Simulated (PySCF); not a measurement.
Species: TiF4(dth), C₄H₁₀F₄S₂Ti (singlet state).
SMILES: `C[S]1CC[S](C)->[Ti]<-1([F])([F])([F])[F]`

The calculation used TDDFT CAM-B3LYP/def2-SVPD, vertical, gas phase, core orbitals frozen in the response (PySCF). Geometry: PBE0-D3(BJ)/def2-SVP; no solvent, vibrations or thermal averaging.

| state | E (eV) | λ (nm) | f | main configurations (H = HOMO, L = LUMO) |
| --- | --- | --- | --- | --- |
| S1 | 4.56 | 272.0 | 0.035 | H→L (98%) |
| S2 | 4.67 | 265.7 | 0.011 | H-1→L (95%) |
| S3 | 4.93 | 251.6 | 0.0021 | H→L+1 (92%) |
| S4 | 4.93 | 251.4 | 0.0003 | H-1→L+1 (91%) |
| S5 | 5.20 | 238.2 | 0.0000 | H→L+2 (97%) |
| S6 | 5.29 | 234.4 | 0.0034 | H-1→L+2 (96%) |
| S7 | 6.20 | 200.0 | 0.045 | H-1→L+3 (96%) |
| S8 | 6.42 | 193.1 | 0.093 | H→L+3 (78%), H-1→L+6 (9%) |
| S9 | 6.49 | 190.9 | 0.0075 | H-2→L (24%), H-1→L+5 (20%), H→L+6 (18%) |
| S10 | 6.53 | 190.0 | 0.023 | H→L+5 (28%), H-1→L+9 (17%), H-1→L+6 (13%) |
| S11 | 6.55 | 189.3 | 0.0049 | H-2→L (67%) |
| S12 | 6.67 | 185.8 | 0.0020 | H-3→L (68%), H-6→L (21%) |
| S13 | 6.93 | 178.9 | 0.0004 | H-2→L+1 (60%), H-5→L (18%) |
| S14 | 6.94 | 178.5 | 0.0003 | H-6→L (67%), H-3→L (17%) |

Triplets (Tamm–Dancoff): T1 4.37 eV, H→L (92%); T2 4.40 eV, H-1→L (91%); T3 4.85 eV, H→L+1 (96%); T4 4.89 eV, H-1→L+1 (95%).

The lowest singlet comes at 272 nm (440 kJ/mol) in the ultraviolet; it is of moderate strength; its leading configuration is HOMO→LUMO (98%). The most intense listed level is S8 at 6.42 eV (193 nm, f = 0.093), 1.86 eV above S1. S3/S4 lie within about 0.01 eV of each other. For S1 the Löwdin share of titanium is 5% in HOMO and 78% in LUMO (ligand-to-metal charge transfer by this measure). The oscillator strengths of these states sum to 0.228; summed over the whole spectrum of an exact calculation they would give the number of electrons, 124 (Thomas–Reiche–Kuhn). The listed states span 2.39 eV, and the widest gap between neighbours is 0.91 eV (S6 to S7). Weighted by f, the mean energy of these states is 5.99 eV. Orbitals of the list HOMO-3 to LUMO+2 that lie within 0.01 eV of each other are written together with a slash and their weights summed (≥ marks a lower bound); for degenerate orbitals outside that list single weights are arbitrary. The window holds the lowest 15 singlets. The highest level found (6.95 eV, f 0.014 so far) is left out, since the window may have cut off a degenerate partner.

Time: 2.6 min wall, 5.6 min CPU (grids of density and orbitals included); peak memory 2.8 GiB. Hardware: an AMD EPYC 7B13 with 2 threads, on a shared host.
